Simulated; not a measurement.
The multiplicity was assumed; other spin states weren't computed.

Calculation: PBE-D3(BJ)/def2-SVP run with an electronic-structure code. No frequencies were computed at this level.

Input:
```yaml
crystal:
  periodic: [false, false, false]
  atoms:
    - { symbol: Cr, position_ang: [-0.000046, 0.000154, -0.001901] }
    - { symbol: N, position_ang: [1.929098, -0.000159, -0.001118] }
    - { symbol: N, position_ang: [2.359576, 2.358908, -0.000332] }
    - { symbol: C, position_ang: [2.740621, 1.104871, -0.000066] }
    - { symbol: C, position_ang: [2.740046, -1.105525, -0.000617] }
    - { symbol: C, position_ang: [4.127909, 0.703149, 0.001396] }
    - { symbol: C, position_ang: [4.127516, -0.704438, 0.001041] }
    - { symbol: C, position_ang: [5.317053, 1.416508, 0.003284] }
    - { symbol: C, position_ang: [5.316013, -1.418883, 0.00254] }
    - { symbol: C, position_ang: [6.497654, 0.6959, 0.004817] }
    - { symbol: C, position_ang: [6.497191, -0.699247, 0.004466] }
    - { symbol: H, position_ang: [5.307946, 2.494739, 0.003715] }
    - { symbol: H, position_ang: [5.305659, -2.497093, 0.002213] }
    - { symbol: H, position_ang: [7.442211, 1.220011, 0.006431] }
    - { symbol: H, position_ang: [7.441337, -1.224051, 0.005713] }
    - { symbol: N, position_ang: [0.000131, 1.929218, -0.000871] }
    - { symbol: N, position_ang: [-2.358998, 2.359831, 0.000046] }
    - { symbol: C, position_ang: [-1.10486, 2.740741, -0.000465] }
    - { symbol: C, position_ang: [1.105608, 2.740172, -0.00087] }
    - { symbol: C, position_ang: [-0.703089, 4.128081, -0.000504] }
    - { symbol: C, position_ang: [0.704509, 4.127638, -0.0009] }
    - { symbol: C, position_ang: [-1.416385, 5.317276, -0.000223] }
    - { symbol: C, position_ang: [1.418945, 5.316089, -0.00108] }
    - { symbol: C, position_ang: [-0.69578, 6.497853, -0.000343] }
    - { symbol: C, position_ang: [0.699358, 6.497304, -0.000809] }
    - { symbol: H, position_ang: [-2.494592, 5.308233, 0.000078] }
    - { symbol: H, position_ang: [2.497148, 5.305689, -0.001503] }
    - { symbol: H, position_ang: [-1.219841, 7.442373, -0.000056] }
    - { symbol: H, position_ang: [1.224209, 7.44144, -0.000953] }
    - { symbol: N, position_ang: [-1.929221, 0.000529, -0.002191] }
    - { symbol: N, position_ang: [-2.359664, -2.358664, -0.003736] }
    - { symbol: C, position_ang: [-2.740599, -1.104585, -0.003393] }
    - { symbol: C, position_ang: [-2.740277, 1.105842, -0.000606] }
    - { symbol: C, position_ang: [-4.127921, -0.702976, -0.002803] }
    - { symbol: C, position_ang: [-4.127788, 0.704598, -0.000492] }
    - { symbol: C, position_ang: [-5.316737, -1.416852, -0.003676] }
    - { symbol: C, position_ang: [-5.316612, 1.418461, 0.001673] }
    - { symbol: C, position_ang: [-6.497668, -0.696741, -0.00176] }
    - { symbol: C, position_ang: [-6.497498, 0.698358, 0.00111] }
    - { symbol: H, position_ang: [-5.306972, -2.495089, -0.005909] }
    - { symbol: H, position_ang: [-5.307065, 2.496699, 0.004015] }
    - { symbol: H, position_ang: [-7.442032, -1.221195, -0.002335] }
    - { symbol: H, position_ang: [-7.441805, 1.222923, 0.003025] }
    - { symbol: N, position_ang: [-0.000372, -1.928954, -0.002671] }
    - { symbol: N, position_ang: [2.358796, -2.359521, -0.001089] }
    - { symbol: C, position_ang: [1.104713, -2.74045, -0.001882] }
    - { symbol: C, position_ang: [-1.105692, -2.73992, -0.002926] }
    - { symbol: C, position_ang: [0.702982, -4.127761, -0.001417] }
    - { symbol: C, position_ang: [-0.704594, -4.127447, -0.001837] }
    - { symbol: C, position_ang: [1.416608, -5.316719, -0.00005] }
    - { symbol: C, position_ang: [-1.418774, -5.316092, -0.000647] }
    - { symbol: C, position_ang: [0.696238, -6.497421, 0.001304] }
    - { symbol: C, position_ang: [-0.698892, -6.497158, 0.001096] }
    - { symbol: H, position_ang: [2.494828, -5.307233, 0.00025] }
    - { symbol: H, position_ang: [-2.496964, -5.306092, -0.000905] }
    - { symbol: H, position_ang: [1.220476, -7.441826, 0.00276] }
    - { symbol: H, position_ang: [-1.223539, -7.441398, 0.002363] }
basis:
  gaussian: { orbitals: def2-svp }
hamiltonian:
  xc: pbe
  dispersion: d3bj
relax:
  max_steps: 150
  f_tol: 0.02
scf:
  lower_state_search: light
magnetization:
  spin_polarized: true
  initial_magnetization: 4
```

Output:

```
Functional definition: PBE
7757 factors; their error is unknown
mean field evaluation 1: about -73641.5289 eV, gradient 1.0e2 eV
mean field evaluation 2: about -73468.2593 eV, gradient 1.8e2 eV
mean field evaluation 4: about -73495.9580 eV, gradient 2.1e2 eV
mean field evaluation 8: about -73695.2380 eV, gradient 1.7e0 eV
mean field evaluation 16: about -73693.3849 eV, gradient 5.3e0 eV
mean field evaluation 32: about -73690.6775 eV, gradient 1.5e1 eV
mean field evaluation 64: about -73692.9786 eV, gradient 2.2e-1 eV
mean field -73694.72782303 eV, -2708.2312954157 hartree, gradient 3.5e-5 eV, S^2 6.026418; 4 other end points of the search recorded, 0 dependent functions left out
reference -73694.72792164 eV, -2708.2312990397 hartree; 146, 142 occupied and 525, 529 virtual orbitals, 7757 factors
relax step   1: F+E_penalty+E_count = -73697.41854652 eV  Δ(F+E_penalty+E_count) = +0.000e0 eV  max|allowed force component| = 7.823e-1 eV/Å  Δτ_max = 0.0000 Å  (288 SCF iters, accepted)
these checks for a lower state are left out or cut short: starts, cluster_reference, orbital_swaps, neighbouring_geometries, increment
7757 factors; their error is unknown
mean field -73695.31458625 eV, -2708.2528585665 hartree, gradient 2.4e-5 eV, S^2 6.027104; 0 other end points of the search recorded, 0 dependent functions left out
reference -73695.31468639 eV, -2708.2528622464 hartree; 146, 142 occupied and 525, 529 virtual orbitals, 7757 factors
relax step   2: F+E_penalty+E_count = -73697.99989109 eV  Δ(F+E_penalty+E_count) = -5.813e-1 eV  max|allowed force component| = 2.133e-1 eV/Å  Δτ_max = 0.0764 Å  (48 SCF iters, accepted)
these checks for a lower state are left out or cut short: starts, cluster_reference, orbital_swaps, neighbouring_geometries, increment
7757 factors; their error is unknown
mean field evaluation 96: about -73695.3787 eV, gradient 1.1e-5 eV
mean field -73695.37865542 eV, -2708.2552130649 hartree, gradient 2.4e-5 eV, S^2 6.027300; 0 other end points of the search recorded, 0 dependent functions left out
reference -73695.37875623 eV, -2708.2552167697 hartree; 146, 142 occupied and 525, 529 virtual orbitals, 7757 factors
relax step   3: F+E_penalty+E_count = -73698.05916863 eV  Δ(F+E_penalty+E_count) = -5.928e-2 eV  max|allowed force component| = 7.483e-2 eV/Å  Δτ_max = 0.0337 Å  (48 SCF iters, accepted)
these checks for a lower state are left out or cut short: starts, cluster_reference, orbital_swaps, neighbouring_geometries, increment
7757 factors; their error is unknown
mean field -73695.37943765 eV, -2708.2552418113 hartree, gradient 2.6e-5 eV, S^2 6.027234; 0 other end points of the search recorded, 0 dependent functions left out
reference -73695.37953849 eV, -2708.2552455173 hartree; 146, 142 occupied and 525, 529 virtual orbitals, 7757 factors
relax step   4: F+E_penalty+E_count = -73698.05955573 eV  Δ(F+E_penalty+E_count) = -3.871e-4 eV  max|allowed force component| = 2.671e-2 eV/Å  Δτ_max = 0.0018 Å  (41 SCF iters, accepted)
these checks for a lower state are left out or cut short: starts, cluster_reference, orbital_swaps, neighbouring_geometries, increment
7757 factors; their error is unknown
mean field -73695.37958101 eV, -2708.2552470798 hartree, gradient 1.7e-5 eV, S^2 6.027189; 0 other end points of the search recorded, 0 dependent functions left out
reference -73695.37968186 eV, -2708.2552507859 hartree; 146, 142 occupied and 525, 529 virtual orbitals, 7757 factors
relax step   5: F+E_penalty+E_count = -73698.05960450 eV  Δ(F+E_penalty+E_count) = -4.877e-5 eV  max|allowed force component| = 1.100e-3 eV/Å  Δτ_max = 0.0007 Å  (40 SCF iters, accepted)
7757 factors; their error is unknown
mean field evaluation 128: about -73691.6296 eV, gradient 1.8e1 eV
mean field evaluation 160: about -73692.4921 eV, gradient 6.1e0 eV
mean field -73695.37958101 eV, -2708.2552470798 hartree, gradient 1.7e-5 eV, S^2 6.027189; 5 other end points of the search recorded, 0 dependent functions left out
reference -73695.37968186 eV, -2708.2552507859 hartree; 146, 142 occupied and 525, 529 virtual orbitals, 7757 factors
Total energy: -73698.05970534 eV, -2708.3537398323 hartree
Atom 0 at     0.000004     0.000002    -0.000929 Å, force    -0.000000     0.000008     0.000032 eV/Å
Atom 1 at     1.982769    -0.000416    -0.000137 Å, force    -0.000435     0.000043     0.000049 eV/Å
Atom 2 at     2.399984     2.398974     0.000270 Å, force     0.000324     0.000334     0.000053 eV/Å
Atom 3 at     2.789879     1.128471     0.000455 Å, force     0.000149    -0.000478     0.000014 eV/Å
Atom 4 at     2.789400    -1.129640     0.000375 Å, force     0.000325     0.000391     0.000022 eV/Å
Atom 5 at     4.190085     0.708489     0.001466 Å, force    -0.000162    -0.001043     0.000075 eV/Å
Atom 6 at     4.189788    -0.710251     0.001418 Å, force    -0.000271     0.001034    -0.000059 eV/Å
Atom 7 at     5.390898     1.433273     0.002570 Å, force    -0.000184     0.000067    -0.000136 eV/Å
Atom 8 at     5.390293    -1.435546     0.002446 Å, force    -0.000235     0.000011     0.000126 eV/Å
Atom 9 at     6.590627     0.706258     0.003621 Å, force     0.000378    -0.000846     0.000068 eV/Å
Atom 10 at     6.590332    -0.709039     0.003577 Å, force     0.000279     0.000821    -0.000167 eV/Å
Atom 11 at     5.376362     2.532858     0.002632 Å, force     0.000133     0.000038    -0.000012 eV/Å
Atom 12 at     5.375271    -2.535123     0.002426 Å, force     0.000215    -0.000060    -0.000012 eV/Å
Atom 13 at     7.551591     1.242796     0.004540 Å, force     0.000016     0.000109    -0.000028 eV/Å
Atom 14 at     7.551072    -1.245978     0.004463 Å, force    -0.000000    -0.000128    -0.000050 eV/Å
Atom 15 at     0.000420     1.982767    -0.000463 Å, force     0.000037    -0.000434     0.000025 eV/Å
Atom 16 at    -2.398969     2.399987    -0.000664 Å, force    -0.000329     0.000342    -0.000052 eV/Å
Atom 17 at    -1.128464     2.789876    -0.000539 Å, force     0.000405     0.000206    -0.000057 eV/Å
Atom 18 at     1.129645     2.789401    -0.000189 Å, force    -0.000488     0.000293    -0.000073 eV/Å
Atom 19 at    -0.708489     4.190083    -0.000437 Å, force     0.001100    -0.000177    -0.000034 eV/Å
Atom 20 at     0.710250     4.189788    -0.000287 Å, force    -0.000975    -0.000293     0.000071 eV/Å
Atom 21 at    -1.433277     5.390893    -0.000498 Å, force    -0.000053    -0.000155    -0.000017 eV/Å
Atom 22 at     1.435543     5.390294    -0.000241 Å, force    -0.000022    -0.000225     0.000022 eV/Å
Atom 23 at    -0.706264     6.590623    -0.000459 Å, force     0.000850     0.000377     0.000007 eV/Å
Atom 24 at     0.709034     6.590331    -0.000351 Å, force    -0.000835     0.000278     0.000025 eV/Å
Atom 25 at    -2.532863     5.376352    -0.000581 Å, force    -0.000014     0.000140    -0.000032 eV/Å
Atom 26 at     2.535121     5.375268    -0.000142 Å, force     0.000069     0.000239     0.000026 eV/Å
Atom 27 at    -1.242804     7.551586    -0.000517 Å, force    -0.000105     0.000022    -0.000011 eV/Å
Atom 28 at     1.245971     7.551072    -0.000353 Å, force     0.000121     0.000002     0.000033 eV/Å
Atom 29 at    -1.982761     0.000424    -0.001336 Å, force     0.000431    -0.000028     0.000059 eV/Å
Atom 30 at    -2.399981    -2.398967    -0.001870 Å, force    -0.000236    -0.000287     0.000038 eV/Å
Atom 31 at    -2.789870    -1.128461    -0.001706 Å, force    -0.000281     0.000429    -0.000022 eV/Å
Atom 32 at    -2.789395     1.129649    -0.000975 Å, force    -0.000251    -0.000498     0.000026 eV/Å
Atom 33 at    -4.190080    -0.708479    -0.001628 Å, force     0.000273     0.000998     0.000044 eV/Å
Atom 34 at    -4.189780     0.710260    -0.001042 Å, force     0.000224    -0.001059    -0.000063 eV/Å
Atom 35 at    -5.390889    -1.433269    -0.001860 Å, force     0.000177    -0.000005     0.000211 eV/Å
Atom 36 at    -5.390287     1.435551    -0.000557 Å, force     0.000140     0.000043    -0.000178 eV/Å
Atom 37 at    -6.590622    -0.706258    -0.001405 Å, force    -0.000274     0.000821    -0.000063 eV/Å
Atom 38 at    -6.590323     0.709039    -0.000741 Å, force    -0.000347    -0.000816     0.000098 eV/Å
Atom 39 at    -5.376336    -2.532853    -0.002322 Å, force    -0.000186    -0.000048    -0.000001 eV/Å
Atom 40 at    -5.375287     2.535130    -0.000024 Å, force    -0.000137     0.000012    -0.000058 eV/Å
Atom 41 at    -7.551586    -1.242797    -0.001533 Å, force    -0.000017    -0.000104    -0.000021 eV/Å
Atom 42 at    -7.551059     1.245983    -0.000319 Å, force    -0.000034     0.000106    -0.000090 eV/Å
Atom 43 at    -0.000414    -1.982764    -0.001135 Å, force     0.000032     0.000440     0.000077 eV/Å
Atom 44 at     2.398976    -2.399982     0.000136 Å, force     0.000303    -0.000269     0.000041 eV/Å
Atom 45 at     1.128472    -2.789874    -0.000536 Å, force    -0.000483    -0.000216     0.000114 eV/Å
Atom 46 at    -1.129640    -2.789394    -0.001517 Å, force     0.000399    -0.000326     0.000103 eV/Å
Atom 47 at     0.708490    -4.190083    -0.000512 Å, force    -0.001039     0.000221    -0.000014 eV/Å
Atom 48 at    -0.710250    -4.189782    -0.001161 Å, force     0.001027     0.000261    -0.000046 eV/Å
Atom 49 at     1.433275    -5.390896     0.000218 Å, force     0.000023     0.000210    -0.000067 eV/Å
Atom 50 at    -1.435543    -5.390289    -0.001112 Å, force    -0.000029     0.000198     0.000130 eV/Å
Atom 51 at     0.706261    -6.590626     0.000296 Å, force    -0.000819    -0.000334     0.000093 eV/Å
Atom 52 at    -0.709036    -6.590327    -0.000350 Å, force     0.000805    -0.000317    -0.000115 eV/Å
Atom 53 at     2.532860    -5.376351     0.000769 Å, force     0.000047    -0.000162    -0.000021 eV/Å
Atom 54 at    -2.535121    -5.375279    -0.001573 Å, force    -0.000044    -0.000167    -0.000015 eV/Å
Atom 55 at     1.242796    -7.551591     0.000935 Å, force     0.000120    -0.000010    -0.000086 eV/Å
Atom 56 at    -1.245977    -7.551065    -0.000211 Å, force    -0.000117    -0.000007    -0.000082 eV/Å
Dipole moment:    -0.000006    -0.000002     0.000380 e Å
```

Cost: very roughly 50 core-minutes.
